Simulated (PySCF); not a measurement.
Isomers of C5H4FN, one GFN2-xTB conformer each. Single-point energies are computed at PBE0/pcSseg-1 (PySCF, gas phase, no added dispersion term), electronic only.

```json
{"SMILES": "Fc1cccnc1", "GFN2-xTB relative energy (kJ/mol)": "12.4"}
{"SMILES": "N#C[C@H]1CC=C1F", "GFN2-xTB relative energy (kJ/mol)": "213.5"}
{"SMILES": "C=C/C(C#N)=C\\F", "GFN2-xTB relative energy (kJ/mol)": "224.8"}
{"SMILES": "CC#C[C@@H](F)C#N", "GFN2-xTB relative energy (kJ/mol)": "268.3"}
{"SMILES": "Fc1ccccn1", "GFN2-xTB relative energy (kJ/mol)": "0.0"}
{"SMILES": "Fc1ccncc1", "GFN2-xTB relative energy (kJ/mol)": "7.3"}
```

Conformers: `[CH2:1]=[CH:2]/[C:3]([C:4]#[N:5])=[CH:6]\[F:7]` with C1–C2–C3–C4 0°.

Question: What does PBE0/pcSseg-1 give for the same structures?

Answer: 
```tsv
SMILES	PBE0/pcSseg-1 E (Eh)	PBE0/pcSseg-1 (kJ/mol)	GFN2-xTB (kJ/mol)	point group
Fc1ccccn1	-347.10684	0.0	0.0	Cs
Fc1ccncc1	-347.09875	21.2	7.3	C2v
Fc1cccnc1	-347.09563	29.4	12.4	Cs
C=C/C(C#N)=C\F	-347.03843	179.6	224.8	Cs
N#C[C@H]1CC=C1F	-347.02724	209.0	213.5	C1
CC#C[C@@H](F)C#N	-347.00148	276.6	268.3	C1
```

Both levels put the same isomer lowest; measured from each level's own lowest isomer, the values differ by up to 45.2 kJ/mol (C=C/C(C#N)=C\F: 224.8 against 179.6). As drawn, the lowest has an aromatic ring, which the highest lacks; the highest has a C≡N group and a C≡C bond, which the lowest lacks. Neighbours about 10 kJ/mol apart or less (Fc1ccncc1 and Fc1cccnc1) can change places with a better method, another conformer or zero-point energy.

Question: Which frontier levels, dipoles and rotational constants go with these structures?

Answer: 
```json
{"SMILES": "Fc1ccccn1", "HOMO (eV, PBE0/pcSseg-1)": "-7.74", "LUMO (eV)": "-1.10", "dipole (D)": "3.36", "A, B, C (MHz)": "5940, 2712, 1862"}
{"SMILES": "Fc1ccncc1", "HOMO (eV, PBE0/pcSseg-1)": "-7.70", "LUMO (eV)": "-0.83", "dipole (D)": "0.69", "A, B, C (MHz)": "6071, 2599, 1820"}
{"SMILES": "Fc1cccnc1", "HOMO (eV, PBE0/pcSseg-1)": "-7.72", "LUMO (eV)": "-1.10", "dipole (D)": "2.05", "A, B, C (MHz)": "5913, 2649, 1829"}
{"SMILES": "C=C/C(C#N)=C\\F", "HOMO (eV, PBE0/pcSseg-1)": "-7.52", "LUMO (eV)": "-1.85", "dipole (D)": "2.60", "A, B, C (MHz)": "3714, 2189, 1377"}
{"SMILES": "N#C[C@H]1CC=C1F", "HOMO (eV, PBE0/pcSseg-1)": "-8.00", "LUMO (eV)": "-0.18", "dipole (D)": "4.20", "A, B, C (MHz)": "4246, 2396, 1685"}
{"SMILES": "CC#C[C@@H](F)C#N", "HOMO (eV, PBE0/pcSseg-1)": "-8.36", "LUMO (eV)": "-0.86", "dipole (D)": "4.27", "A, B, C (MHz)": "4732, 1483, 1183"}
```

Question: As an exercise, what shares would exp(−E/RT) give at 2000 K from these electronic energies alone (no entropy, no degeneracies)?

Answer: RT = 16.629 kJ/mol: Fc1ccccn1 69.0 %, Fc1ccncc1 19.2 %, Fc1cccnc1 11.7 %, C=C/C(C#N)=C\F under 0.1 %, N#C[C@H]1CC=C1F under 0.1 %, CC#C[C@@H](F)C#N under 0.1 %.

Run times: 6 timed runs behind this (PBE0/pcSseg-1 NMR shielding; inputs of 11 atoms) took 8.8 to 35 s of wall time each (median 14 s), on one thread (processor not recorded).
